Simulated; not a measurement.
Consider the ligand exchange at a B–N bond: `CBN(C)C` + NH₃ → `CBN` + `CNC`.

Computed with an electronic-structure code on PBE0-D4/def2-TZVP structures; ΔE is electronic, products minus reactants. CBS: MP2 limit from def2 TZ/QZ plus the TZ coupled-cluster correction, frozen cores. This one scheme is used for every species. Functionals use def2-TZVPP. B3LYP here is the variant with VWN-RPA as its local correlation; programs differ in this. HSE06 is defined as in plane-wave codes. One conformer a species, not always the lowest.

| level | ΔE (kJ/mol) | difference from CCSD(T)/CBS |
| --- | --- | --- |
| LDA (SPW92) | 14.6 | 0.8 |
| revPBE-D4 | 12.1 | -1.7 |
| r2SCAN-D4 | 9.0 | -4.8 |
| PBE0-D4 | 9.3 | -4.5 |
| B3LYP-D4 | 9.1 | -4.7 |
| r2SCANh-D4 | 8.6 | -5.2 |
| r2SCAN0-D4 | 8.1 | -5.7 |
| HSE06-D4 | 9.1 | -4.7 |
| BHLYP-D4 | 6.8 | -7.0 |
| CAM-B3LYP-D4 | 7.6 | -6.2 |
| ωB97X-V | 7.5 | -6.3 |
| ωB97M-V | 8.6 | -5.2 |
| B2PLYP | 6.8 | -7.0 |
| PBE-QIDH | 9.4 | -4.4 |
| PBE | 5.9 | -7.9 |
| revPBE | 1.6 | -12.2 |
| BLYP | 1.2 | -12.6 |
| r2SCAN | 7.4 | -6.4 |
| PBE0 | 5.0 | -8.8 |
| B3LYP | 1.7 | -12.1 |
| r2SCANh | 6.9 | -6.9 |
| r2SCAN0 | 6.2 | -7.6 |
| HSE06 | 5.0 | -8.8 |
| BHLYP | 0.9 | -12.9 |
| CAM-B3LYP | 3.1 | -10.7 |
| LC-ωPBE | 4.4 | -9.4 |
| RPA@PBE/def2-TZVPP | 13.2 | -0.6 |
| HF/def2-SVP | -9.3 | -23.1 |
| MP2/def2-SVP | 8.5 | -5.3 |
| CCSD/def2-SVP | 4.9 | -8.9 |
| CCSD(T)/def2-SVP | 7.5 | -6.3 |
| HF/def2-TZVPP | -6.1 | -19.9 |
| MP2/def2-TZVPP | 15.3 | 1.5 |
| SCS-MP2/def2-TZVPP | 11.7 | -2.1 |
| CCSD/def2-TZVPP | 10.4 | -3.4 |
| CCSD(T)/def2-TZVPP | 13.5 | -0.3 |
| HF/def2-QZVPP | -6.0 | -19.8 |
| MP2/def2-QZVPP | 15.6 | 1.8 |
| SCS-MP2/def2-QZVPP | 11.8 | -2.0 |
| CCSD/CBS(def2) | 10.7 | -3.1 |
| CCSD(T)/CBS | 13.8 | 0 |

Largest T1 diagnostic among the species: 0.012.

The D4 term adds +7.4 kJ/mol with B3LYP and +4.3 kJ/mol with PBE0; it sums over pairs of atoms, weighted by their polarisabilities, and B3LYP, whose exchange is more repulsive, gets the larger term. At CCSD(T), def2-SVP lies −6.3 kJ/mol from the extrapolated value and def2-TZVPP −0.3 kJ/mol. In def2-TZVPP, CCSD(T) changes the Hartree–Fock value by +19.7 kJ/mol (the triples alone add +3.2 kJ/mol) and MP2 changes it by +21.5 kJ/mol.

CCSD(T)/CBS has its own doubt, a few kJ/mol and more with outer-core shells, so smaller differences from it don't rank the levels.

Wall times of runs on species here (4 to 15 atoms): CCSD(T)/def2-SVP single point (4 runs), 0.51 to 18 s each on 2 threads; BHLYP-D4/def2-TZVPP single point (4 runs), 0.97 to 6.5 s each on 2 threads; r2SCAN0-D4/def2-TZVPP single point (4 runs), 0.86 to 9.5 s each on 2 threads; LC-wPBE/def2-TZVPP single point (2 runs), 0.75 to 6.5 s each on 2 threads; CCSD(T)/def2-QZVPP single point, 10 s on 2 threads; PBE0-D4/def2-TZVP vibrational analysis (4 runs), 7.5 s to 2.1 min each on 2 threads, plus one NVIDIA H100 GPU for one of the runs. The processor was AMD EPYC 7R13 (where recorded). Some hosts and some GPUs were shared with other jobs. The program was a development build.
